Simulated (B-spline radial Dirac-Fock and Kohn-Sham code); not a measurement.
Cross section and asymmetry of the 6d5/2 subshell of Pa²⁺

System: protactinium as Pa²⁺, configuration [Rn] 5f2 6d1. The computed 6d5/2 threshold is 16.77 eV; without correlation, outer thresholds are uncertain by 1 to 2 eV. With an open shell the threshold is an average over the terms of the final ion.

These are calculated numbers from a B-spline atomic structure program; the model is a relativistic central-field model (Hartree-Slater potential of the initial state, Latter tail, multipole expansion of the photon field, Dirac-Fock thresholds). Interchannel coupling and autoionising resonances are not included, so magnitudes near threshold are approximate.

```tsv
kinetic energy (eV)	σ (Mb)	β
1.5	2.73	0.39
2.3	2.48	0.44
3.7	2.15	0.52
5.7	1.74	0.62
9.0	1.29	0.76
14.0	0.843	0.95
21.9	0.440	1.19
34.2	0.201	1.50
53.5	0.0729	1.82
83.7	0.0184	2.00
130.9	0.00446	1.24
204.6	0.00198	-0.39
319.9	0.00171	-0.13
```

The cross section shows no minimum in this range. It is largest at the lowest energy, 2.73 Mb. β ranges from -0.43 (at 255.8 eV) to 2.00.
